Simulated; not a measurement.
Relaxation of ZrF2(OH)2 (start shape: square planar, trans F/O, F/O). Method: PBE0-D3(BJ)/def2-TZVP with def2 ECPs, restricted.

Input:
```yaml
crystal:
  periodic: [false, false, false]
  atoms:
    - { symbol: Zr, position_ang: [0.4132, 0.4132, 0.0] }
    - { symbol: F, position_ang: [2.717, 0.4132, 0.0] }
    - { symbol: F, position_ang: [0.4132, 2.717, 0.0] }
    - { symbol: O, position_ang: [-1.98, 0.4132, 0.0] }
    - { symbol: H, position_ang: [-2.3899, 0.4132, -0.8791] }
    - { symbol: O, position_ang: [0.4132, -1.98, 0.0] }
    - { symbol: H, position_ang: [0.4132, -2.3899, 0.8791] }
basis:
  gaussian: { orbitals: def2-TZVP }
hamiltonian:
  xc: pbe0
  dispersion: d3bj
magnetization:
  spin_polarized: false
relax:
  f_tol: 0.004
  max_steps: 150
  escape_saddle: false
```

Output:

```
[...]
relax step   5: F+E_penalty+E_count = -10842.24659841 eV  Δ(F+E_penalty+E_count) = -4.724e-1 eV  max|allowed force component| = 9.027e-1 eV/Å  Δτ_max = 0.1998 Å  (36 SCF iters, accepted)
these checks for a lower state are left out or cut short: starts, cluster_reference, orbital_swaps, neighbouring_geometries, increment
integrals: 0.09 GiB planned
1101 factors; their error is unknown
mean field: 0.73 GiB planned
mean field evaluation 64: about -10842.5602 eV, gradient 1.0e-5 eV
mean field -10842.56016543 eV, -398.4567367284 hartree, gradient 1.0e-5 eV, S^2 0.000000; 0 other end points of the search recorded, 0 dependent functions left out
the calculation of the forces begins
reference -10842.56022577 eV, -398.4567389456 hartree; 24, 24 occupied and 152, 152 virtual orbitals, 1101 factors
relax step   6: F+E_penalty+E_count = -10842.65442503 eV  Δ(F+E_penalty+E_count) = -4.078e-1 eV  max|allowed force component| = 7.175e-1 eV/Å  Δτ_max = 0.1954 Å  (36 SCF iters, accepted)
these checks for a lower state are left out or cut short: starts, cluster_reference, orbital_swaps, neighbouring_geometries, increment
integrals: 0.09 GiB planned
1101 factors; their error is unknown
mean field: 0.73 GiB planned
mean field -10842.93169022 eV, -398.4703900124 hartree, gradient 9.9e-6 eV, S^2 0.000000; 0 other end points of the search recorded, 0 dependent functions left out
the calculation of the forces begins
reference -10842.93175150 eV, -398.4703922645 hartree; 24, 24 occupied and 152, 152 virtual orbitals, 1101 factors
relax step   7: F+E_penalty+E_count = -10843.02595802 eV  Δ(F+E_penalty+E_count) = -3.715e-1 eV  max|allowed force component| = 7.721e-1 eV/Å  Δτ_max = 0.1950 Å  (36 SCF iters, accepted)
these checks for a lower state are left out or cut short: starts, cluster_reference, orbital_swaps, neighbouring_geometries, increment
integrals: 0.09 GiB planned
1101 factors; their error is unknown
mean field: 0.73 GiB planned
mean field -10843.26362664 eV, -398.4825884509 hartree, gradient 9.9e-6 eV, S^2 0.000000; 0 other end points of the search recorded, 0 dependent functions left out
the calculation of the forces begins
reference -10843.26368896 eV, -398.4825907412 hartree; 24, 24 occupied and 152, 152 virtual orbitals, 1101 factors
relax step   8: F+E_penalty+E_count = -10843.35800798 eV  Δ(F+E_penalty+E_count) = -3.320e-1 eV  max|allowed force component| = 6.787e-1 eV/Å  Δτ_max = 0.2000 Å  (36 SCF iters, accepted)
these checks for a lower state are left out or cut short: starts, cluster_reference, orbital_swaps, neighbouring_geometries, increment
integrals: 0.08 GiB planned
1101 factors; their error is unknown
mean field: 0.73 GiB planned
mean field -10843.51351198 eV, -398.4917715677 hartree, gradient 9.7e-6 eV, S^2 0.000000; 0 other end points of the search recorded, 0 dependent functions left out
the calculation of the forces begins
reference -10843.51357514 eV, -398.4917738890 hartree; 24, 24 occupied and 152, 152 virtual orbitals, 1101 factors
relax step   9: F+E_penalty+E_count = -10843.60796092 eV  Δ(F+E_penalty+E_count) = -2.500e-1 eV  max|allowed force component| = 4.294e-1 eV/Å  Δτ_max = 0.2000 Å  (36 SCF iters, accepted)
these checks for a lower state are left out or cut short: starts, cluster_reference, orbital_swaps, neighbouring_geometries, increment
integrals: 0.09 GiB planned
1101 factors; their error is unknown
mean field: 0.73 GiB planned
mean field evaluation 96: about -10843.6137 eV, gradient 1.0e-5 eV
mean field -10843.61366737 eV, -398.4954522106 hartree, gradient 1.0e-5 eV, S^2 0.000000; 0 other end points of the search recorded, 0 dependent functions left out
the calculation of the forces begins
reference -10843.61373102 eV, -398.4954545497 hartree; 24, 24 occupied and 152, 152 virtual orbitals, 1101 factors
relax step  10: F+E_penalty+E_count = -10843.70824583 eV  Δ(F+E_penalty+E_count) = -1.003e-1 eV  max|allowed force component| = 1.557e-1 eV/Å  Δτ_max = 0.2000 Å  (35 SCF iters, accepted)
these checks for a lower state are left out or cut short: starts, cluster_reference, orbital_swaps, neighbouring_geometries, increment
integrals: 0.09 GiB planned
1101 factors; their error is unknown
mean field: 0.73 GiB planned
mean field -10843.62787023 eV, -398.4959741560 hartree, gradient 9.5e-6 eV, S^2 0.000000; 0 other end points of the search recorded, 0 dependent functions left out
the calculation of the forces begins
reference -10843.62793431 eV, -398.4959765108 hartree; 24, 24 occupied and 152, 152 virtual orbitals, 1101 factors
relax step  11: F+E_penalty+E_count = -10843.72231800 eV  Δ(F+E_penalty+E_count) = -1.407e-2 eV  max|allowed force component| = 8.067e-2 eV/Å  Δτ_max = 0.1019 Å  (36 SCF iters, accepted)
these checks for a lower state are left out or cut short: starts, cluster_reference, orbital_swaps, neighbouring_geometries, increment
integrals: 0.09 GiB planned
1101 factors; their error is unknown
mean field: 0.73 GiB planned
mean field -10843.62930122 eV, -398.4960267438 hartree, gradient 9.3e-6 eV, S^2 0.000000; 0 other end points of the search recorded, 0 dependent functions left out
the calculation of the forces begins
reference -10843.62936539 eV, -398.4960291023 hartree; 24, 24 occupied and 152, 152 virtual orbitals, 1101 factors
relax step  12: F+E_penalty+E_count = -10843.72381094 eV  Δ(F+E_penalty+E_count) = -1.493e-3 eV  max|allowed force component| = 1.409e-1 eV/Å  Δτ_max = 0.0464 Å  (30 SCF iters, accepted)
these checks for a lower state are left out or cut short: starts, cluster_reference, orbital_swaps, neighbouring_geometries, increment
integrals: 0.09 GiB planned
1101 factors; their error is unknown
mean field: 0.73 GiB planned
mean field -10843.62917061 eV, -398.4960219439 hartree, gradient 9.5e-6 eV, S^2 0.000000; 0 other end points of the search recorded, 0 dependent functions left out
the calculation of the forces begins
reference -10843.62923482 eV, -398.4960243039 hartree; 24, 24 occupied and 152, 152 virtual orbitals, 1101 factors
relax step  13: F+E_penalty+E_count = -10843.72360467 eV  Δ(F+E_penalty+E_count) = +2.063e-4 eV  max|allowed force component| = 1.259e-1 eV/Å  Δτ_max = 0.0159 Å  (31 SCF iters, rejected (line search))
these checks for a lower state are left out or cut short: starts, cluster_reference, orbital_swaps, neighbouring_geometries, increment
integrals: 0.09 GiB planned
1101 factors; their error is unknown
mean field: 0.73 GiB planned
mean field -10843.62973668 eV, -398.4960427467 hartree, gradient 9.5e-6 eV, S^2 0.000000; 0 other end points of the search recorded, 0 dependent functions left out
the calculation of the forces begins
reference -10843.62980087 eV, -398.4960451056 hartree; 24, 24 occupied and 152, 152 virtual orbitals, 1101 factors
relax step  14: F+E_penalty+E_count = -10843.72422001 eV  Δ(F+E_penalty+E_count) = -4.091e-4 eV  max|allowed force component| = 1.602e-2 eV/Å  Δτ_max = 0.0080 Å  (31 SCF iters, accepted)
these checks for a lower state are left out or cut short: starts, cluster_reference, orbital_swaps, neighbouring_geometries, increment
integrals: 0.09 GiB planned
1101 factors; their error is unknown
mean field: 0.73 GiB planned
mean field evaluation 128: about -10843.5715 eV, gradient 8.0e-4 eV
mean field -10843.62975863 eV, -398.4960435535 hartree, gradient 9.5e-6 eV, S^2 0.000000; 0 other end points of the search recorded, 0 dependent functions left out
the calculation of the forces begins
reference -10843.62982282 eV, -398.4960459125 hartree; 24, 24 occupied and 152, 152 virtual orbitals, 1101 factors
relax step  15: F+E_penalty+E_count = -10843.72424287 eV  Δ(F+E_penalty+E_count) = -2.286e-5 eV  max|allowed force component| = 8.737e-4 eV/Å  Δτ_max = 0.0042 Å  (31 SCF iters, accepted)
integrals: 0.09 GiB planned
1101 factors; their error is unknown
mean field: 0.73 GiB planned
mean field -10843.62975863 eV, -398.4960435535 hartree, gradient 4.3e-5 eV, S^2 0.000000; 1 other end points of the search recorded, 0 dependent functions left out
the calculation of the forces begins
reference -10843.62982282 eV, -398.4960459125 hartree; 24, 24 occupied and 152, 152 virtual orbitals, 1101 factors
Total energy: -10843.72430707 eV, -398.4995181443 hartree
Atom 0 at     0.339585     0.339588     0.000003 Å, force    -0.000578    -0.000584    -0.000008 eV/Å
Atom 1 at     1.721154     0.530121    -1.309059 Å, force     0.000259     0.000420    -0.000324 eV/Å
Atom 2 at     0.530124     1.721148     1.309071 Å, force     0.000417     0.000262     0.000326 eV/Å
Atom 3 at    -1.358711     0.520426    -0.854905 Å, force    -0.000485     0.000874    -0.000258 eV/Å
Atom 4 at    -2.232604     0.479938    -1.230894 Å, force    -0.000173    -0.000311    -0.000404 eV/Å
Atom 5 at     0.520413    -1.358714     0.854895 Å, force     0.000872    -0.000476     0.000260 eV/Å
Atom 6 at     0.479939    -2.232606     1.230888 Å, force    -0.000311    -0.000186     0.000408 eV/Å
Dipole moment:    -0.511878    -0.511879     0.000005 e Å
```

Vibrations at the relaxed geometry, end of the output:

```
the calculation of the forces begins
reference -10843.62979026 eV, -398.4960447160 hartree; 24, 24 occupied and 152, 152 virtual orbitals, 1101 factors
Total energy: -10843.72430781 eV, -398.4995181716 hartree
Atom 0 at     0.339585     0.339588     0.000003 Å, force    -0.000672    -0.000685    -0.000045 eV/Å
Atom 1 at     1.721154     0.530121    -1.309058 Å, force     0.000237     0.000399    -0.000302 eV/Å
Atom 2 at     0.530124     1.721148     1.309071 Å, force     0.000392     0.000259     0.000323 eV/Å
Atom 3 at    -1.358711     0.520426    -0.854905 Å, force    -0.000410     0.000941    -0.000232 eV/Å
Atom 4 at    -2.232604     0.479938    -1.230894 Å, force    -0.000174    -0.000309    -0.000407 eV/Å
Atom 5 at     0.520413    -1.358714     0.854896 Å, force     0.000937    -0.000422     0.000253 eV/Å
Atom 6 at     0.479939    -2.232606     1.230888 Å, force    -0.000310    -0.000182     0.000409 eV/Å
Dipole moment:    -0.511879    -0.511879     0.000004 e Å
Vibrations: 155.89 164.93 165.75 170.60 173.85 185.06 206.78 245.25 296.46 652.32 657.96 728.19 736.54 4006.41 4010.21 cm⁻¹, zero-point energy 0.778386 eV
```

Outcome: the intended bonds are there, in a shape that is tetrahedral; minimum. Bonds are judged by distance (1.2 times the sum of covalent radii, 1.32 for bridging hydrogen, 1.5 where pieces are held stiffly; atoms across a flat four-ring of two O, N, S or halogen bridges, and doubly bridged s-block atoms, are not joined).
